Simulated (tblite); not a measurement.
A geometry optimisation, step by step.

C6H7OS (doublet state).
SMILES with atom numbers: `[O:1]=[S@@:2]1[CH:3]=[CH:4][C@H:5]2[CH:6][C@@H:7]1[CH2:8]2` (hydrogens: H9 on C3; H10 on C4; H11 on C5; H12 on C6; H13 on C7; H14, H15 on C8)
Bond orders are those of one Lewis drawing.

Computed with GFN2-xTB (tblite), gas phase: L-BFGS steps from a force-field or distance-geometry start until the largest atomic force falls under 0.01 eV/Å. 8 of its 60 geometries are shown.

Step 0: E = -640.8496 eV, largest atomic force 3.646 eV/Å
```
atom  x, y, z in Å  |  force x, y, z in eV/Å
O1      1.621    1.580   -1.852   -0.878  -1.054   1.168
S2      1.185    1.295   -0.445    2.625   2.509  -0.328
C3      1.753   -0.326    0.138   -0.651  -1.583  -0.173
C4      0.863   -1.187    0.663    0.355   1.259  -0.512
C5     -0.572   -0.731    0.624   -0.615  -2.230   0.989
C6     -0.795    0.642    1.158   -1.370   0.854  -0.436
C7     -0.612    1.202   -0.238   -0.624  -1.094   0.800
C8     -0.955   -0.185   -0.736    0.853  -0.768  -1.622
H9      2.810   -0.611    0.050   -0.581   0.662  -0.031
H10     1.153   -2.132    1.102   -0.144   0.116  -0.013
H11    -1.264   -1.516    0.998    0.466   0.253   0.103
H12    -1.793    0.823    1.607    0.966   0.114   0.137
H13    -1.206    2.036   -0.545    0.251   0.705  -0.288
H14    -0.194   -0.548   -1.489   -1.177   0.285  -0.008
H15    -1.998   -0.333   -1.056    0.523  -0.029   0.213
```

Step 8: E = -641.6476 eV, largest atomic force 0.386 eV/Å
```
atom  x, y, z in Å  |  force x, y, z in eV/Å
O1      1.565    1.475   -1.815   -0.020  -0.073  -0.024
S2      1.286    1.390   -0.380    0.054   0.215   0.030
C3      1.713   -0.291    0.135    0.013  -0.007   0.131
C4      0.836   -1.124    0.668   -0.101  -0.085   0.108
C5     -0.627   -0.798    0.632    0.000   0.094  -0.031
C6     -0.922    0.602    1.106    0.108  -0.034  -0.018
C7     -0.596    1.151   -0.208   -0.357  -0.098  -0.111
C8     -0.895   -0.229   -0.796   -0.164  -0.133   0.127
H9      2.759   -0.523    0.034    0.085   0.060   0.047
H10     1.129   -2.088    1.060    0.038  -0.044  -0.035
H11    -1.246   -1.597    1.049    0.072   0.004  -0.247
H12    -1.729    0.900    1.751    0.238   0.048   0.094
H13    -1.068    2.058   -0.585    0.139  -0.037  -0.053
H14    -0.266   -0.571   -1.622    0.025   0.011   0.118
H15    -1.942   -0.346   -1.052   -0.130   0.081  -0.135
```

Step 17: E = -641.7619 eV, largest atomic force 0.415 eV/Å
```
atom  x, y, z in Å  |  force x, y, z in eV/Å
O1      1.568    1.373   -1.796    0.042   0.035  -0.057
S2      1.254    1.414   -0.365    0.093   0.080  -0.077
C3      1.707   -0.234    0.240   -0.103   0.013  -0.030
C4      0.819   -1.117    0.661   -0.224  -0.011   0.068
C5     -0.662   -0.813    0.588   -0.078   0.215  -0.017
C6     -0.967    0.587    1.065    0.000  -0.036   0.078
C7     -0.667    1.145   -0.233   -0.333  -0.245  -0.039
C8     -0.944   -0.234   -0.831    0.088  -0.272   0.084
H9      2.766   -0.425    0.156   -0.057  -0.001   0.101
H10     1.126   -2.097    1.006   -0.057   0.024  -0.005
H11    -1.266   -1.665    0.927    0.100   0.287   0.019
H12    -1.395    0.980    1.970    0.248  -0.076  -0.133
H13    -1.076    2.061   -0.673    0.028  -0.206   0.274
H14    -0.280   -0.602   -1.604    0.122   0.114  -0.318
H15    -1.984   -0.365   -1.132    0.130   0.080   0.051
```

Step 25: E = -641.8553 eV, largest atomic force 0.138 eV/Å
```
atom  x, y, z in Å  |  force x, y, z in eV/Å
O1      1.598    1.332   -1.810   -0.035  -0.018   0.027
S2      1.243    1.432   -0.391   -0.050   0.028   0.018
C3      1.672   -0.198    0.292   -0.039  -0.052   0.046
C4      0.787   -1.106    0.670   -0.113  -0.042  -0.053
C5     -0.681   -0.819    0.553   -0.101   0.015  -0.037
C6     -0.990    0.568    1.044    0.056  -0.040  -0.081
C7     -0.752    1.115   -0.245    0.059   0.042  -0.001
C8     -0.949   -0.257   -0.871   -0.049   0.038   0.047
H9      2.733   -0.382    0.305    0.066   0.028  -0.046
H10     1.086   -2.095    0.992    0.055   0.061   0.111
H11    -1.308   -1.639    0.897    0.061  -0.077   0.031
H12    -1.033    0.985    2.031    0.042  -0.011  -0.018
H13    -1.177    2.031   -0.643    0.075   0.044   0.010
H14    -0.257   -0.557   -1.659   -0.056   0.058   0.012
H15    -1.979   -0.404   -1.186    0.028  -0.072  -0.067
```

Step 34: E = -641.8672 eV, largest atomic force 0.058 eV/Å
```
atom  x, y, z in Å  |  force x, y, z in eV/Å
O1      1.585    1.319   -1.805   -0.031   0.015  -0.031
S2      1.224    1.426   -0.388    0.012   0.029  -0.027
C3      1.659   -0.197    0.301    0.009  -0.003   0.018
C4      0.774   -1.108    0.667   -0.019  -0.006   0.027
C5     -0.694   -0.827    0.535   -0.019  -0.002   0.009
C6     -0.987    0.558    1.040    0.003  -0.021  -0.054
C7     -0.755    1.116   -0.249    0.012   0.001  -0.007
C8     -0.963   -0.252   -0.884    0.017   0.001   0.027
H9      2.723   -0.362    0.326    0.041   0.000  -0.007
H10     1.087   -2.074    1.041   -0.006   0.001   0.034
H11    -1.305   -1.655    0.888   -0.023  -0.030  -0.031
H12    -0.938    0.972    2.027   -0.007  -0.005   0.037
H13    -1.167    2.044   -0.633    0.006  -0.014   0.006
H14    -0.263   -0.534   -1.669   -0.015  -0.001  -0.015
H15    -1.984   -0.419   -1.219    0.020   0.034   0.014
```

Step 42: E = -641.8708 eV, largest atomic force 0.031 eV/Å
```
atom  x, y, z in Å  |  force x, y, z in eV/Å
O1      1.555    1.326   -1.825   -0.008  -0.023  -0.003
S2      1.225    1.422   -0.400   -0.009   0.019  -0.010
C3      1.660   -0.202    0.296    0.000   0.002  -0.021
C4      0.773   -1.106    0.679   -0.007   0.006   0.001
C5     -0.695   -0.833    0.527    0.000   0.001  -0.007
C6     -0.988    0.550    1.040    0.016  -0.021  -0.016
C7     -0.741    1.116   -0.247   -0.015   0.003   0.014
C8     -0.957   -0.248   -0.888    0.000   0.013   0.009
H9      2.725   -0.361    0.330    0.006  -0.011   0.024
H10     1.083   -2.057    1.094   -0.001   0.008  -0.006
H11    -1.311   -1.666    0.862    0.011  -0.005   0.002
H12    -0.927    0.953    2.031   -0.012   0.004   0.017
H13    -1.161    2.043   -0.623    0.015  -0.001  -0.003
H14    -0.265   -0.531   -1.680   -0.002   0.001   0.005
H15    -1.982   -0.399   -1.218    0.007   0.004  -0.006
```

Step 51: E = -641.8718 eV, largest atomic force 0.028 eV/Å
```
atom  x, y, z in Å  |  force x, y, z in eV/Å
O1      1.537    1.309   -1.844   -0.008  -0.025   0.009
S2      1.228    1.418   -0.415    0.008   0.009   0.003
C3      1.663   -0.201    0.294   -0.003   0.002   0.002
C4      0.774   -1.102    0.677    0.000   0.000   0.011
C5     -0.695   -0.835    0.522    0.003   0.006  -0.009
C6     -0.988    0.545    1.042    0.013  -0.009  -0.016
C7     -0.741    1.118   -0.241    0.005  -0.001   0.008
C8     -0.957   -0.243   -0.889   -0.001   0.015  -0.002
H9      2.727   -0.363    0.352    0.004   0.017  -0.010
H10     1.085   -2.047    1.104   -0.002  -0.011   0.001
H11    -1.305   -1.673    0.857   -0.003   0.012  -0.014
H12    -0.934    0.942    2.037   -0.008   0.009   0.008
H13    -1.154    2.050   -0.614    0.000  -0.018   0.010
H14    -0.263   -0.522   -1.681   -0.006   0.002  -0.001
H15    -1.981   -0.390   -1.223    0.000  -0.008   0.001
```

Step 59: E = -641.8724 eV, largest atomic force 0.009 eV/Å
```
atom  x, y, z in Å  |  force x, y, z in eV/Å
O1      1.521    1.275   -1.856    0.003  -0.004   0.001
S2      1.230    1.414   -0.425    0.001   0.003  -0.001
C3      1.665   -0.197    0.301   -0.004   0.001   0.002
C4      0.776   -1.101    0.677   -0.002   0.000   0.002
C5     -0.692   -0.835    0.517   -0.001   0.000   0.001
C6     -0.984    0.543    1.044   -0.003  -0.001  -0.001
C7     -0.741    1.121   -0.236    0.001   0.002   0.002
C8     -0.955   -0.237   -0.890    0.000   0.003   0.000
H9      2.731   -0.351    0.364   -0.004  -0.002  -0.002
H10     1.085   -2.046    1.106    0.004  -0.001   0.001
H11    -1.305   -1.673    0.846    0.006  -0.004  -0.001
H12    -0.943    0.936    2.041    0.001  -0.002  -0.002
H13    -1.153    2.055   -0.601   -0.002  -0.002  -0.005
H14    -0.263   -0.510   -1.685    0.004   0.003  -0.001
H15    -1.979   -0.387   -1.225   -0.004   0.005   0.006
```

Q: Summarise the path.

A: The energy falls by 1.0228 eV from step 0 to step 59; nine tenths of that is first reached at step 18. It falls at every step. The largest force goes from 3.646 to 0.009 eV/Å. Among the bonds S2–C7 changes most, from 1.810 to 2.002 Å; the atoms move by 0.323 Å rms after alignment.

Q: Follow the three bonds and two angles with the largest change from start to end.

A: 
| step | E above end (eV) | largest force (eV/Å) | S2–C7 (Å) | C6–C7 (Å) | C8–H14 (Å) | C7–C6–H12 (°) | S2–C7–H13 (°) |
| --- | --- | --- | --- | --- | --- | --- | --- |
| 0 | 1.0228 | 3.646 | 1.810 | 1.515 | 1.130 | 114.9 | 118.6 |
| 3 | 0.4079 | 0.769 | 1.948 | 1.457 | 1.075 | 120.0 | 111.5 |
| 5 | 0.3061 | 0.758 | 1.955 | 1.464 | 1.093 | 122.9 | 110.3 |
| 8 | 0.2248 | 0.386 | 1.905 | 1.461 | 1.093 | 127.1 | 107.0 |
| 10 | 0.2003 | 0.253 | 1.913 | 1.454 | 1.091 | 128.1 | 103.6 |
| 13 | 0.1698 | 0.287 | 1.946 | 1.448 | 1.092 | 130.0 | 100.6 |
| 15 | 0.1466 | 0.264 | 1.948 | 1.445 | 1.088 | 132.0 | 101.1 |
| 18 | 0.0914 | 0.494 | 1.952 | 1.441 | 1.083 | 134.8 | 103.6 |
| 21 | 0.0536 | 0.333 | 1.985 | 1.431 | 1.088 | 135.2 | 102.6 |
| 23 | 0.0290 | 0.238 | 2.023 | 1.421 | 1.092 | 134.9 | 102.9 |
| 26 | 0.0135 | 0.138 | 2.021 | 1.422 | 1.089 | 133.3 | 103.0 |
| 28 | 0.0097 | 0.096 | 2.013 | 1.423 | 1.089 | 132.9 | 102.5 |
| 31 | 0.0068 | 0.052 | 2.013 | 1.423 | 1.089 | 133.1 | 102.5 |
| 33 | 0.0057 | 0.066 | 2.011 | 1.424 | 1.089 | 132.8 | 102.6 |
| 36 | 0.0039 | 0.063 | 2.002 | 1.426 | 1.089 | 132.1 | 102.3 |
| 38 | 0.0026 | 0.060 | 1.997 | 1.426 | 1.089 | 132.3 | 102.3 |
| 41 | 0.0018 | 0.032 | 1.996 | 1.427 | 1.089 | 132.5 | 102.9 |
| 44 | 0.0014 | 0.022 | 1.995 | 1.428 | 1.089 | 132.4 | 102.9 |
| 46 | 0.0012 | 0.025 | 1.995 | 1.427 | 1.089 | 132.6 | 102.7 |
| 49 | 0.0009 | 0.024 | 1.998 | 1.427 | 1.089 | 132.7 | 102.5 |
| 51 | 0.0007 | 0.028 | 2.000 | 1.426 | 1.089 | 132.6 | 102.5 |
| 54 | 0.0004 | 0.026 | 2.002 | 1.425 | 1.089 | 132.7 | 102.4 |
| 56 | 0.0001 | 0.032 | 2.003 | 1.425 | 1.089 | 132.8 | 102.4 |
| 59 | 0.0000 | 0.009 | 2.002 | 1.425 | 1.089 | 132.8 | 102.5 |

What follows is the cost of the whole relaxation. On AMD EPYC 7B13, one thread (shared host), this took 0.43 s wall.
